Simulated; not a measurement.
Input and output for CH3AlFNS, SMILES `[F][Al]1[NH]C[S]1`.

```yaml
crystal:
  periodic: [false, false, false]
  atoms:
    - {symbol: F, position_ang: [-2.446894, -1.571572, 0.911628]}
    - {symbol: Al, position_ang: [-1.130405, -0.853328, 0.252019]}
    - {symbol: N, position_ang: [-0.045481, 0.447068, 0.702302]}
    - {symbol: C, position_ang: [0.806932, 0.376024, -0.476804]}
    - {symbol: S, position_ang: [0.100565, -0.997414, -1.509006]}
    - {symbol: H, position_ang: [0.180005, 1.141804, 1.391564]}
    - {symbol: H, position_ang: [0.784031, 1.286889, -1.081915]}
    - {symbol: H, position_ang: [1.843247, 0.113529, -0.245489]}
basis:
  gaussian: {orbitals: def2-SVPD}
hamiltonian: {xc: {name: PBE0-DH}}
accuracy: high
output: {forces: true}
```

```sh
$ dft run in.yaml --threads 2 --pin off --events-out ev --progress --plain --max-ram 4352MiB
```

Output, abridged:

```
Functional definition: PBE0-DH
2700 factors; integrals over basis functions are off by at most 3.5e-9 eV
mean field evaluation 1: about -22697.0790 eV, gradient 5.1e1 eV
mean field evaluation 2: about -22697.3848 eV, gradient 5.1e1 eV
mean field evaluation 4: about -22702.3445 eV, gradient 3.9e0 eV
mean field evaluation 8: about -22702.4063 eV, gradient 4.4e-1 eV
mean field evaluation 16: about -22702.4068 eV, gradient 2.2e-4 eV
mean field -22702.40676453 eV, -834.2980603524 hartree, gradient 3.8e-8 eV, S^2 0.000000; 0 other end points of the search recorded, 0 dependent functions left out
13 core orbitals not correlated: weight in the atoms' cores, before any rotation towards them, 1.000 or more for the frozen orbitals, at most 0.000 for the correlated occupied ones
reference -22702.40676687 eV, -834.2980604385 hartree; 14, 14 occupied and 111, 111 virtual orbitals, 2700 factors
second order -23.99754185 eV of doubles, -0.00000000 eV of singles
Total energy: -22705.40645960 eV, -834.4082971131 hartree
Atom 0 at    -2.446894    -1.571572     0.911628 Å, force    -0.545984    -0.304553     0.264191 eV/Å
Atom 1 at    -1.130405    -0.853328     0.252019 Å, force     0.290851     0.118253    -0.202470 eV/Å
Atom 2 at    -0.045481     0.447068     0.702302 Å, force     0.244902     0.143723    -0.108287 eV/Å
Atom 3 at     0.806932     0.376024    -0.476804 Å, force    -0.087189    -0.010769     0.095160 eV/Å
Atom 4 at     0.100565    -0.997414    -1.509006 Å, force     0.011002    -0.067468    -0.108565 eV/Å
Atom 5 at     0.180005     1.141804     1.391564 Å, force    -0.025917     0.020765     0.061855 eV/Å
Atom 6 at     0.784031     1.286889    -1.081915 Å, force    -0.006349     0.119306    -0.050333 eV/Å
Atom 7 at     1.843247     0.113529    -0.245489 Å, force     0.118684    -0.019259     0.048450 eV/Å
Dipole moment:     0.224517     0.373740     0.240047 e Å
```

Run time 30 s (2 threads of an Arm Neoverse V2 on a shared host); peak host memory 0.69 GiB.
